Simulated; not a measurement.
Results of a calculation; reference values are marked as such.
Q: The berkelium ion Bk83+, 14 electrons, occupied as [Ne] 3s2 3p2. Level of theory: Dirac Kohn-Sham, Slater X-alpha with alpha = 0.87, spin-unpolarised, spherical densities, finite nucleus; open shells are shared between the two j in proportion to 2j + 1; Fermi nuclear charge, rms radius 5.82 fm (estimated from 0.836 A^(1/3) + 0.57 fm) (a radial shooting solver on a logarithmic mesh with Libxc functionals). Some entries of the table are withheld. Estimate them.

orbital,occ.,eigenvalue (hartree),<r> (bohr)
1s1/2,2,-5157.487,(1)
2s1/2,2,-1219.845,0.05141
2p1/2,2,(2),0.04120
2p3/2,4,(3),0.05179
3s1/2,2,-491.6563,(4)
3p1/2,0.666667,(5),(6)
3p3/2,1.33333,(7),(8)

A: 
(1) 1s1/2 <r> (bohr): 0.01259
(2) 2p1/2 eigenvalue (hartree): -1194.775
(3) 2p3/2 eigenvalue (hartree): -1005.704
(4) 3s1/2 <r> (bohr): 0.1267
(5) 3p1/2 eigenvalue (hartree): -482.4401
(6) 3p1/2 <r> (bohr): 0.1175
(7) 3p3/2 eigenvalue (hartree): -430.4789
(8) 3p3/2 <r> (bohr): 0.1334

The calculation behind this needed 0.04 s of wall time on one thread (processor not recorded).
